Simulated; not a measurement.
Results of a calculation; reference values are marked as such.
Fm3+, 97 electrons, occupied as [Rn] 5f11 (the NIST ground configuration). Level of theory: scalar-relativistic Kohn-Sham, PBE, spin-polarised, spherical densities, finite nucleus; open shells are filled with parallel spins first (spin-orbit coupling, left out, can overturn this in heavy ions); Fermi nuclear charge, rms radius 5.89 fm (estimated from 0.836 A^(1/3) + 0.57 fm) (a radial shooting solver on a logarithmic mesh with Libxc functionals).

Normalised radial functions P(r) = r R(r), r in bohr:

```
   r/bohr * 6p up (the largest magnitude, 0.921, reaches the edge; | marks zero)
   0.0025                             *
 0.003334                             |*
 0.004483                             |*
 0.005979                             |*
 0.008039                             | *
  0.01072                             |  *
  0.01441                             |   *
  0.01923                             |    *
  0.02585                             |    *
  0.03448                             |    *
  0.04635                             | *
  0.06182                           * |
  0.08312                      *      |
   0.1109                      *      |
    0.149                             *
   0.1988                             |       *
   0.2673                             |        *
   0.3565                           * |
   0.4793               *             |
   0.6392                   *         |
   0.8594                             |        *
    1.146                             |                        *
    1.541                             |                          *
    2.055                             |                 *
    2.763                             |      *
    3.686                             | *
    4.955                             *
```

6p up: eigenvalue -53.591 eV, 4 radial nodes at r = 0.0532, 0.151, 0.342, 0.759 bohr, <r> = 1.54 bohr, 90 % of the charge inside 2.22 bohr.

Run time: the calculation behind this needed 0.51 s on one thread (processor not recorded).
